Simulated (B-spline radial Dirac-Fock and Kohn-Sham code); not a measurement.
**U²⁷⁺: scattering cross sections and density moments**

System: the U²⁷⁺ ion, configuration [Kr] 4d10 4f14 5s2 5p3.

Input file task.json (cfg lists n, l and occupation; rrms is the nuclear radius in fm):

```json
{"items": [{
  "Z": 92,
  "q": 27,
  "cfg": [[1, 0, 2], [2, 0, 2], [2, 1, 6], [3, 0, 2], [3, 1, 6], [3, 2, 10], [4, 0, 2], [4, 1, 6], [4, 2, 10], [4, 3, 14], [5, 0, 2], [5, 1, 3]],
  "A": 238,
  "rrms": 5.8571,
  "do": ["scatter"],
  "s": [0.0, 0.08, 0.1, 0.12, 0.15, 0.18, 0.22, 0.27, 0.33, 0.41, 0.5, 0.61, 0.74, 0.9, 1.1, 1.35, 1.64, 2.01, 2.45, 2.99, 3.66, 4.46, 5.45],
  "pz": [0, 0.1, 0.2, 0.3, 0.4, 0.5, 0.6, 0.8, 1.0, 1.2, 1.4, 1.6, 1.8, 2.0, 2.5, 3.0, 4.0, 5.0, 7.0, 10.0, 15.0, 20.0, 30.0, 40.0, 60.0, 100.0],
  "hv_scatter": [1000, 2000, 5000, 10000, 17479.3, 20000, 30000, 100000]
}]}
```

Launch: `python xray_run.py task.json out`

Method: Dirac-Fock densities. Computed with a radial finite-basis atomic code.

| Quantity | Value |
| --- | --- |
| Sum of ⟨r⟩ | 17.32 bohr |
| Sum of ⟨r²⟩ | 7.219 bohr² |
| Sum of ⟨1/r⟩ | 759.47 per bohr |
| Langevin diamagnetic susceptibility | -5.72 × 10⁻⁶ cm³/mol |
| Lamb shielding (α²/3)Σ⟨1/r⟩ | 13480 ppm |

Coherent scattering is the Thomson cross section weighted by f₀², without anomalous dispersion; incoherent scattering is Klein-Nishina weighted by S. The Lamb formula is the non-relativistic shielding expression. Electron correlation is left out. A dash stands where the photon energy is too low for the approximation behind that column; near and below the binding energies the other columns are rough too.

```
hν (keV)  coherent (b)  incoherent (b)  incoherent per electron (b)
       1          2796               –                            –
       2          2752               –                            –
       5          2481           2.077                       0.0320
      10          1849           5.788                       0.0890
 17.4793          1128           10.60                        0.163
      20         968.8           11.94                        0.184
      30         583.7           16.21                        0.249
     100         95.35           24.56                        0.378
```
